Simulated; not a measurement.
Reactions of BClH₆Si₂ (`[SiH3]B[SiH2]Cl`).

Calculated with an electronic-structure code (gas phase, PBE0-D4/def2-TZVP geometries, no zero-point term in ΔE). CCSD(T)/CBS is the MP2 limit (def2-TZVPP, def2-QZVPP) plus CCSD(T) − MP2 in def2-TZVPP, frozen cores. This one scheme is used for every species. def2 core potentials past Kr. For Br, Sn outer-core shells are correlated without core-valence functions, which leaves a few kJ/mol of doubt a bond. Scalar relativity is left out up to krypton. Each species was taken in one conformer, which may not be the lowest. Close contacts that the SMILES don't draw, and that count in the energies: Cl···B 2.28 Å in `B[SiH2][SiH2]Cl`.

Problem. Order these by ΔE at CCSD(T)/CBS, lowest first. (Estimate.)
A. `[SiH3]B[SiH2]Cl` + `CBS[SiH3]` → `[SiH3]BS[SiH3]` + `CB[SiH2]Cl`
B. `[SiH3]B[SiH2]Cl` + `O[Si]Br` → `[SiH3]O[Si]Br` + `B[SiH2]Cl`
C. `[SiH3]B[SiH2]Cl` + `[SiH3][SiH2][O][SnH3]` → `Cl[SiH2][O][SnH3]` + `[SiH3]B[SiH2][SiH3]`
D. `[SiH3]B[SiH2]Cl` → `B[SiH2][SiH2]Cl`
E. `[SiH3]B[SiH2]Cl` + `C=NC=O` → `C=N[SiH2]Cl` + `O=CB[SiH3]`
F. `[SiH3]B[SiH2]Cl` + `C=N` → `C=NB[SiH3]` + `[SiH3]Cl`

Solution. F (-33.9 kcal/mol), B (-25.5 kcal/mol), E (-14.1 kcal/mol), C (-10.2 kcal/mol), D (-1.9 kcal/mol), A (0.0 kcal/mol).

Largest T1 diagnostic: 0.021, for `O=CB[SiH3]`.

Wall-clock times of runs on species here (4 to 13 atoms): PBE0-D4/def2-TZVPP single point (17 runs), 0.8 to 9.6 s each; PBE0-D4/def2-TZVP vibrational analysis (14 runs), 11 s to 5.2 min each. They ran on 2 to 4 threads of various Arm Neoverse and Intel Xeon processors (where recorded). Some hosts were shared, so the times are rough. The program was a development build.
